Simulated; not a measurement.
The gradient vanishes at this geometry of [NbH6]−.

```xyz
7

Nb     0.0000     0.0000     0.0000
H      0.0000     0.0000     1.8879
H      0.0000     0.0000    -1.8879
H      1.8879     0.0000     0.0000
H      0.0000     1.8879     0.0000
H     -1.8879     0.0000     0.0000
H      0.0000    -1.8879     0.0000
```
Charge -1, spin multiplicity 1.

Question: Minimum or saddle, according to PBE/def2-TZVPD with def2 ECPs, restricted as run?

Answer: Saddle of order 6, 1744i, 1744i, 1744i, 1404i cm⁻¹. Modes (cm⁻¹): 1744i, 1744i, 1744i, 1404i, 1404i, 1404i, 567, 567, 567, 1449, 1449, 1449 (the lowest ones). The lowest imaginary mode moves mainly H2, H3, H7, H5. Stepping along it and relaxing lowers the energy by 52.2 kcal/mol: the bonds are kept, in a shape that is six-coordinate with largest angles of 180° and 124° (that point against this one: H–Nb 1.79/1.88 against 1.89 Å; sorted bond angles differing by up to 56°), and the point group is then D2d (saddle of order 2, 419i, 419i cm⁻¹). Further pushes lead 18.6 kcal/mol lower still, to a minimum (same bonds, six-coordinate with largest angles of 123° and 123°; C5v). Another start of this set ends 0.30 kcal/mol lower than the final point (six-coordinate with largest angles of 124° and 124°; that end against this one: H–Nb 1.76/1.83 against 1.78/1.86 Å; sorted bond angles differing by up to 41°; C3v).
